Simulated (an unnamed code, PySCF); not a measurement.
Gas-phase reaction R1 → P1 + P2, each structure at its B3LYP-D3(BJ)/def2-SVP stationary point, reached from a drawn start (curvature not checked).
R1, C5H14O2Si (SMILES CCO[SiH](C)OCC) (charge 0, multiplicity 1):
```xyz
22

C      3.4849    -0.8495     0.3416
C      2.1484    -0.4300    -0.2408
O      1.5462     0.5298     0.6118
Si     0.0074     1.1205     0.4482
C     -0.2095     2.0810    -1.1455
O     -1.0139    -0.1985     0.4590
C     -2.4187    -0.1792     0.3092
C     -2.9573    -1.5944     0.4124
H      4.1497     0.0220     0.4462
H      3.3448    -1.2933     1.3393
H      3.9775    -1.5912    -0.3073
H      2.2928    -0.0028    -1.2528
H      1.4843    -1.3069    -0.3505
H     -0.2228     1.9861     1.6353
H      0.5158     2.9086    -1.2039
H     -1.2207     2.5148    -1.2170
H     -0.0604     1.4303    -2.0227
H     -2.8808     0.4579     1.0894
H     -2.6982     0.2607    -0.6687
H     -2.6997    -2.0311     1.3895
H     -4.0531    -1.6056     0.2992
H     -2.5167    -2.2295    -0.3718
```
P1, C3H9O2Si (SMILES CCO[SiH](C)[O]) (charge 0, multiplicity 2):
| atom | x (Å) | y (Å) | z (Å) |
|---|---|---|---|
| C | 2.5692 | 0.1497 | 0.1110 |
| C | 1.1280 | 0.0569 | -0.3523 |
| O | 0.2816 | -0.1342 | 0.7724 |
| Si | -1.2966 | -0.6387 | 0.7053 |
| C | -2.3668 | 0.4894 | -0.3577 |
| O | -1.4990 | -2.1238 | -0.0450 |
| H | 2.8690 | -0.7788 | 0.6205 |
| H | 3.2427 | 0.3143 | -0.7450 |
| H | 2.6918 | 0.9836 | 0.8193 |
| H | 1.0085 | -0.7800 | -1.0654 |
| H | 0.8376 | 0.9829 | -0.8851 |
| H | -1.7354 | -0.7036 | 2.1209 |
| H | -3.4290 | 0.2126 | -0.2869 |
| H | -2.0614 | 0.4455 | -1.4140 |
| H | -2.2400 | 1.5240 | 0.0021 |
P2: C2H5 (SMILES [CH2]C), charge 0, multiplicity 2.

```tsv
level	reaction energy (kcal/mol)	minus MP2/CBS(cc-pV(T+d)Z, cc-pV(Q+d)Z) + ΔCCSD(T)/cc-pV(D+d)Z	cost
HF/cc-pV(D+d)Z	61.11	-40.87	-
HF/cc-pV(T+d)Z	61.27	-40.71	-
HF/cc-pV(Q+d)Z	61.21	-40.77	-
SVWN5/def2-TZVPP	113.34	11.36	×0.8
PBE/def2-TZVPP	92.29	-9.69	×1
PBE-D3(BJ)/def2-TZVPP	94.42	-7.56	×1
PBE-D4/def2-TZVPP	94.79	-7.19	×1
BLYP/def2-TZVPP	85.58	-16.40	×0.9
BLYP-D3(BJ)/def2-TZVPP	89.76	-12.22	×0.9
BLYP-D4/def2-TZVPP	90.55	-11.43	×0.9
r2SCAN/def2-TZVPP	89.23	-12.75	×2
r2SCAN-D3(BJ)/def2-TZVPP	90.10	-11.88	×2
r2SCAN-D4/def2-TZVPP	90.10	-11.88	×2
B3LYP/def2-TZVPP	89.37	-12.61	×2
B3LYP-D3(BJ)/def2-TZVPP	92.84	-9.14	×2
B3LYP-D4/def2-TZVPP	93.19	-8.79	×2
PBE0/def2-TZVPP	93.04	-8.94	×2
PBE0-D3(BJ)/def2-TZVPP	95.05	-6.93	×2
PBE0-D4/def2-TZVPP	95.29	-6.69	×2
M06-2X/def2-TZVPP	100.19	-1.79	-
wB97X-V/def2-TZVPP	98.46	-3.52	×4
wB97M-V/def2-TZVPP	98.74	-3.24	×5
MP2/cc-pV(D+d)Z	102.59	0.61	-
MP2/cc-pV(T+d)Z	107.54	5.56	×1
MP2/cc-pV(Q+d)Z	109.14	7.16	×4
MP2/CBS(cc-pV(T+d)Z, cc-pV(Q+d)Z)	110.35	8.37	×6
SCS-MP2/cc-pV(D+d)Z	99.23	-2.75	-
SCS-MP2/cc-pV(T+d)Z	103.79	1.81	-
SCS-MP2/cc-pV(Q+d)Z	105.48	3.50	-
CCSD/cc-pV(D+d)Z	91.96	-10.02	-
CCSD(T)/cc-pV(D+d)Z	94.22	-7.76	×10
MP2/CBS(cc-pV(T+d)Z, cc-pV(Q+d)Z) + ΔCCSD(T)/cc-pV(D+d)Z	101.98	0.00	×20
```

 The comparison column counts from a level with limits of its own.

P less R. No zero-point or thermal terms; singlets are restricted closed shells; open shells are unrestricted. One arrangement of each flexible species, with no search for the lowest.

Correlated levels freeze the cores. CBS: X⁻³ extrapolation of the correlation energy, Hartree–Fock from the larger set.

The values were computed with the unnamed code with Gaussian orbitals; PySCF for M06-2X and the D3/D4 terms. No computed number here is a measurement.

Costs are rough ratios of core time to PBE/def2-TZVPP (about 80 s over the structures, on one shared machine); a dash marks a level with no comparable run of its own.
